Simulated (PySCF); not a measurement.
Results of a calculation; reference values are marked as such.
## C3H9O2Si

C3H9O2Si is a small molecule (built as: Si site whose three back bonds go to CH3, OH, OCH3; end group CH2), neutral, doublet. The structure, one conformer, was relaxed in the gas phase by PBE0-D3(BJ)/def2-SVP. No frequency run checks that it is a minimum.

SMILES: [CH2][Si](C)(O)OC

Coordinates in Å:
```
Si1     0.427    0.130    0.579
C2      1.450   -1.157   -0.293
O3      0.893    0.107    2.170
O4     -1.193   -0.270    0.547
C5     -2.018   -0.284   -0.577
C6      0.646    1.818   -0.153
H7      1.207   -1.201   -1.366
H8      2.523   -0.933   -0.200
H9      1.264   -2.149    0.147
H10     0.345    0.619    2.773
H11    -3.036   -0.575   -0.273
H12    -2.086    0.707   -1.064
H13    -1.678   -1.011   -1.339
H14     0.098    2.178   -1.032
H15     1.381    2.532    0.236
```

EPR values by unrestricted B3LYP, IGLO-III on C O Si, pcH-1 on H.

(1) Predict g and the largest hyperfine couplings. Where does the spin sit?

(2) How do the isotropic couplings move with BHandHLYP?

Results:

(1) g = 2.0023, 2.0025, 2.0029. The spin sits on C6 (106 %, bonded to 1 Si + 2 H) by Mulliken populations.
```
atom  isotope  isotropic (MHz)  dipolar, principal values (MHz)
  C6      13C             74.0              -74.5, -74.2, 148.7
 H15       1H            -57.6                -36.2, -0.7, 36.9
 H14       1H            -57.3                -36.2, -0.7, 36.9
 Si1     29Si             42.0                  -1.8, -0.4, 2.1
  H9       1H             18.5                  -1.8, -0.9, 2.7
  C2      13C             16.9                  -2.1, -2.1, 4.2
```

(2) C6 74.0 to 94.4 MHz, H15 -57.6 to -66.6 MHz, H14 -57.3 to -66.1 MHz, Si1 42.0 to 51.2 MHz.

The 2 runs behind this took 2.5 min in all, one thread each of Arm Neoverse V2 on a shared host, launched as `OMP_NUM_THREADS=1 python cluster_run.py task.json out`.
